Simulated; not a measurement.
Results of a calculation; reference values are marked as such.
The rhodium ion Rh2+, configuration [Kr] 4d7.

Code: a radial shooting solver on a logarithmic mesh with Libxc functionals. Model: non-relativistic Kohn-Sham, PBE, spin-polarised, spherical densities, point nucleus; open shells are filled with parallel spins first (spin-orbit coupling, left out, can overturn this in heavy ions); relativity is left out, which matters for an element this heavy.

Energy parts (hartree):
| part | energy |
|---|---|
| total | -4686.68301 |
| kinetic | 4684.65937 |
| electron-nucleus | -11126.38739 |
| Hartree | 1890.17402 |
| exchange-correlation | -135.12900 |

Orbitals (lengths in bohr, moments of r in powers of bohr; <r^-3> diverges for s and p1/2):
orbital	occ.	eigenvalue (hartree)	<r^-3>	<r>	<r^4>
1s down	1	-822.9380	-	0.03385	5.952e-06
1s up	1	-822.9379	-	0.03385	5.952e-06
2s up	1	-117.7018	-	0.1473	0.001107
2s down	1	-117.6830	-	0.1473	0.001106
2p up	3	-109.1725	2884	0.1260	0.0007352
2p down	3	-109.1587	2885	0.1260	0.0007350
3s up	1	-21.57898	-	0.4030	0.05286
3s down	1	-21.57022	-	0.4030	0.05277
3p up	3	-18.20311	495.0	0.3959	0.05336
3p down	3	-18.19279	494.8	0.3958	0.05325
3d up	5	-11.98472	75.79	0.3700	0.05047
3d down	5	-11.96830	75.77	0.3699	0.05030
4s up	1	-3.62711	-	1.008	1.987
4s down	1	-3.54638	-	1.006	1.978
4p up	3	-2.60076	78.08	1.088	2.876
4p down	3	-2.51769	78.68	1.086	2.882
4d up	5	-0.99310	7.153	1.423	10.92
4d down	2	-0.91231	7.069	1.443	12.01

The highest occupied level is 4d down at -24.825 eV. Spin moment in Bohr magnetons: 3. The spin density at the nucleus is -1.1496 e/bohr^3 (1s -0.0219, 2s -0.4698, 3s 0.1293, 4s -0.7872). Virial ratio -V/T = 2.00043. For comparison, the ionisation energy in NIST's Atomic Spectra Database is 31.060 eV (semi-empirical). In exact Kohn-Sham theory the highest level is minus the ionisation energy, but local and semilocal functionals leave it too shallow, through self-interaction and a potential that decays too fast; potentials with the right tail come closer. The electron density at the nucleus is 6.379e+04 e/bohr^3. The density falls to 0.001 e/bohr^3 at r = 3.40 bohr.

The calculation behind this took 0.16 s on one thread (processor not recorded).
